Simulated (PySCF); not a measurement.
Dipole moment and polarisability of GeH2Me(OSiMe3)

GeH2Me(OSiMe3), C₄H₁₄GeOSi.
Structure used (PBE0-D3(BJ)/def2-SVP), in Å, numbered top down from 1:
```xyz
21
C4H14GeOSi angstrom
Ge     0.1578    2.1309    0.3434
H     -0.0443    2.2775    1.8681
H      1.6665    2.2095    0.0151
C     -0.8709    3.4318   -0.6608
H     -0.5539    4.4557   -0.4147
H     -1.9390    3.3227   -0.4256
H     -0.7278    3.2633   -1.7375
O     -0.4522    0.5388   -0.1540
Si     0.0271   -1.0499    0.0347
C      1.7070   -1.2982   -0.7677
C     -1.2659   -2.1000   -0.8191
C      0.1211   -1.4730    1.8619
H      2.0299   -2.3494   -0.7018
H      2.4803   -0.6810   -0.2826
H      1.6744   -1.0197   -1.8329
H     -1.3353   -1.8377   -1.8863
H     -1.0261   -3.1726   -0.7458
H     -2.2578   -1.9401   -0.3683
H      0.8873   -0.8710    2.3764
H     -0.8444   -1.2875    2.3584
H      0.3795   -2.5341    2.0095
```

Level: B3LYP/def2-SVPD (PySCF), static field, nuclei fixed, core orbitals frozen in the response. The polarisability tensor in these axes (au):

```
x   104.27  -1.63   1.80
y    -1.63 118.30  -1.37
z     1.80  -1.37 104.98
```

Task: What are the eigenvalues, a third of the trace, and Δα (Δα² = ½Σ(αi − αj)² over the three pairs)?

Result: Principal values 102.77, 106.10 and 118.67 au; mean 109.18 au = 16.18 Å³ = 18.00 × 10⁻⁴⁰ C²·m²/J; Δα = 14.52 au (13 % of the mean).

Task: What is the dipole moment, and where does it point?

Result: (0.28, 0.56, 0.07) D, 0.63 D in size, pointing from the negative to the positive side. Measured along this direction, the outermost atoms are H17 at the negative end and H5 at the positive end.

Task: Give the eigenvalues of the traceless quadrupole moment Θ = ½Σq(3rr − r²1), origin at the centre of nuclear charge.

Result: -3.24, -2.21, 5.46 D·Å. The values depend on the origin, since the dipole doesn't vanish. The electronic extent ⟨r²⟩ about the same centre is 1826 bohr², a root-mean-square distance of 2.36 Å for the 92 electrons.

Task: Find the Langevin capture rate constant for NH4+ (18.034 u) meeting this molecule (180.003 u), k = 2.342 × 10⁻⁹ cm³/s × √(α in Å³ / reduced mass in u).

Result: The reduced mass is 16.39 u, so k = 2.33 × 10⁻⁹ cm³/s. The formula leaves out the permanent dipole, which adds to the capture rate.

Task: Orientational against electronic polarisability at 298 K (dilute gas, rigid molecules)?

Result: In Gaussian units μ²/3kT = 3.22 Å³ against 16.18 Å³, a ratio of 0.20; the Debye molar polarisation (4π/3)N_A(α + μ²/3kT) is 48.9 cm³/mol, leaving out the vibrational part.

Task: In TDDFT the mean static polarisability is Σ f/ω² over all singlet excitations (ω in hartree). How much of it do the 15 lowest give? Their energies (eV) and oscillator strengths: 6.75, 0.0196; 7.00, 0.0420; 7.00, 0.0033; 7.25, 0.0203; 7.26, 0.0107; 7.52, 0.0266; 7.65, 0.0439; 7.74, 0.0500; 7.91, 0.0096; 7.94, 0.0081; 8.00, 0.0345; 8.04, 0.0008; 8.12, 0.0671; 8.20, 0.0032; 8.26, 0.0365.

Result: They add up to 4.77 au, 4.4 % of the 109.18 au; the largest single term is 0.75 au, from the state at 8.12 eV. Terms in order: 0.32, 0.64, 0.05, 0.29, 0.15, 0.35, 0.56, 0.62, 0.11, 0.10, 0.40, 0.01, 0.75, 0.04, 0.40 au. Higher excitations give the rest. The strengths listed sum to 0.376.

The structure is a single PBE0-D3(BJ)/def2-SVP conformer in the gas phase; no vibrational or solvent corrections. The calculation is non-relativistic, for germanium too.

Cost: the TDDFT B3LYP/def2-SVPD run behind this (21 atoms in its input) took 63 s of wall time on 2 threads of Intel Xeon at 2.6 GHz, with a peak memory of 1.7 GiB. The host was shared with other jobs, which can slow a run.
